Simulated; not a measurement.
Results of a calculation; reference values are marked as such.
The bromine ion Br32+, 3 electrons, occupied as 1s1.75 2s1.25 (fractional occupations, a model configuration).

Code: a radial shooting solver on a logarithmic mesh with Libxc functionals. Model: Dirac Kohn-Sham, PBE, spin-unpolarised, spherical densities, point nucleus.

Energy parts (hartree):
| part | energy |
|---|---|
| total | -1253.40704 |
| kinetic | 1297.47309 |
| electron-nucleus | -2582.52253 |
| Hartree | 54.09510 |
| exchange-correlation | -22.45270 |

Orbitals (lengths in bohr, moments of r in powers of bohr; <r^-3> diverges for s and p1/2; r(90%) holds 90 % of the orbital's charge):
| orbital | occ. | eigenvalue (hartree) | <r^-3> | <1/r> | r(90%) | small-component weight |
|---|---|---|---|---|---|---|
| 1s1/2 | 1.75 | -588.4417 | - | 35.89 | 0.0757 | 1.63e-02 |
| 2s1/2 | 1.25 | -140.4977 | - | 8.779 | 0.265 | 3.86e-03 |
| 2p1/2 | 0 | -138.1564 | - | 8.723 | 0.234 | 3.82e-03 |
| 2p3/2 | 0 | -135.8925 | 1643 | 8.442 | 0.238 | 3.75e-03 |
| 3s1/2 | 0 | -60.72615 | - | 3.820 | 0.573 | 1.67e-03 |
| 3d3/2 | 0 | -58.84343 | 92.71 | 3.692 | 0.478 | 1.61e-03 |
| 3d5/2 | 0 | -58.64621 | 89.42 | 3.667 | 0.480 | 1.60e-03 |

The highest occupied level is 2s1/2 at -3823.1 eV. The density falls to 0.001 e/bohr^3 at r = 0.55 bohr. Summed over all electrons, <r^2> = 0.04813 bohr^2, which gives a Langevin (diamagnetic) susceptibility term of -0.0381 x 10^-6 cm^3/mol.

Run time: the run behind this took 0.04 s on one thread of Arm Neoverse V2. The host was shared with other jobs, which can slow a run.
